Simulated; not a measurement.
Question: Species: the lawrencium ion Lr+. Configuration: [Rn] 5f14 7s1 7p1 (not the ground configuration). Calculated with a radial shooting solver on a logarithmic mesh with Libxc functionals: Dirac Kohn-Sham, BLYP, spin-unpolarised, spherical densities, finite nucleus; open shells fill j = l - 1/2 first; Fermi nuclear charge, rms radius 5.95 fm (estimated from 0.836 A^(1/3) + 0.57 fm). Some entries of the table are withheld. Estimate them.

orbital  occ.  eigenvalue (eV)  <r^2> (bohr^2)  r(max) (bohr)
1s1/2       2        -153271.5       0.0001871       0.006496
2s1/2       2        -29949.80        0.002700        0.04045
2p1/2       2        -29053.50        0.001800        0.02771
2p3/2       4        -22221.93        0.002952        0.03820
3s1/2       2        -7827.071         0.01760         0.1151
3p1/2       2        -7402.978         0.01557         0.1056
3p3/2       4        -5783.245         0.02156         0.1261
3d3/2       4        -5116.782         0.01594        0.09606
3d5/2       6        -4813.187         0.01750         0.1013
4s1/2       2        -2124.915         0.07985         0.2550
4p1/2       2        -1924.397         0.07835         0.2498
4p3/2       4        -1478.912          0.1035         0.2882
4d3/2       4        -1163.434          0.1000         0.2746
4d5/2       6        -1085.820          0.1075         0.2850
4f5/2       6        -670.0757         0.09572         0.2364
4f7/2       8        -648.1386         0.09913         0.2408
5s1/2       2              (1)          0.3215         0.5156
5p1/2       2        -418.7199          0.3399         0.5242
5p3/2       4        -300.2454          0.4499         0.5998
5d3/2       4        -176.4534          0.5358         0.6307
5d5/2       6        -159.1194          0.5804         0.6539
6s1/2       2         -79.0976           1.547          1.074
6p1/2       2         -53.2251           1.906          1.156
6p3/2       4         -34.7384           2.826          1.379
5f5/2       6         -21.8742           1.156         0.7560
5f7/2       8         -19.2175           1.248         0.7725
7s1/2       1         -12.1043             (2)          2.745
7p1/2       1          -7.6916           16.91          3.335
7p3/2       0          -6.0469           23.89          4.033

Answer: 
(1) 5s1/2 eigenvalue (eV): -503.4542
(2) 7s1/2 <r^2> (bohr^2): 11.09

Cost: the calculation behind this took 0.17 s of wall time on one thread (processor not recorded).
